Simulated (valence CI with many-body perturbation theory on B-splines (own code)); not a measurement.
# Energy levels of Mc CXI

Method: configuration interaction combined with many-body perturbation theory (CI+MBPT): three valence electrons over a frozen Dirac-Fock core [He], a basis of 11 s, 11 p, 9 d, 7 f, 5 g, 2 h, 1 i functions for each j, with the one-electron correlation potential Σ1, the two-electron term Σ2, the three-electron term Σ3, Breit, model QED; selected CI, second order for the rest (own B-spline code, finite nucleus).

No measured spectrum was set against this ion. As an estimate, large intervals hold to a few tenths of a per cent, small ones and those within an open d or f shell to about a per cent. The start configuration was taken from a lighter ion of the sequence.

Levels 91 to 99 of 99, with energies above the lowest level, (2s^2 2p1/2) J=1/2. "Leading %" is the weight of the configuration and term that name the level; weights of strongly mixed levels are sums over their largest components and can fall short. In the jj column 3d3/2^4 stands for four electrons in 3d with j = 3/2. Lifetimes count E1, E2, E3, M1 and M2 decay at the calculated energies, and are blank where another channel may lead or the interval is too uncertain; long ones can be off by a factor of two.

| No. | Configuration | Term | J | E (eV) | Leading % | Lifetime | Leading jj |
| --- | --- | --- | --- | --- | --- | --- | --- |
| 91 | 2p2 3s | 4P | 3/2 | 47780 | 88 | 349 as | 2p1/2 2p3/2 3s (99 %) |
| 92 | 2p2 3s | 2D | 5/2 | 47786 | 66 | 334 as | 2p1/2 2p3/2 3s (99 %) |
| 93 | 2p2 4f | 2F° | 7/2 | 47802 | 39 | 456 as | 2p1/2^2 4f7/2 (97 %) |
| 94 | 2p2 3s | 2P | 1/2 | 47804 | 63 | 204 as | 2p1/2 2p3/2 3s (94 %) |
| 95 | 2p2 3s | 2D | 3/2 | 47807 | 60 | 214 as | 2p1/2 2p3/2 3s (97 %) |
| 96 | 2p2 3p | 4P° | 1/2 | 47842 | 50 | 122 as | 2p1/2 2p3/2 3p1/2 (100 %) |
| 97 | 2p2 3p | 4D° | 3/2 | 47843 | 51 | 122 as | 2p1/2 2p3/2 3p1/2 (100 %) |
| 98 | 2p2 3p | 2F° | 5/2 | 47844 | 51 | 122 as | 2p1/2 2p3/2 3p1/2 (100 %) |
| 99 | 2p2 3p | 2P° | 3/2 | 47995 | 44 | 120 as | 2p1/2 2p3/2 3p1/2 (99 %) |

The run behind this took 1.9 min (wall time) on one thread of Arm Neoverse V1. The host was shared, so the time is rough.
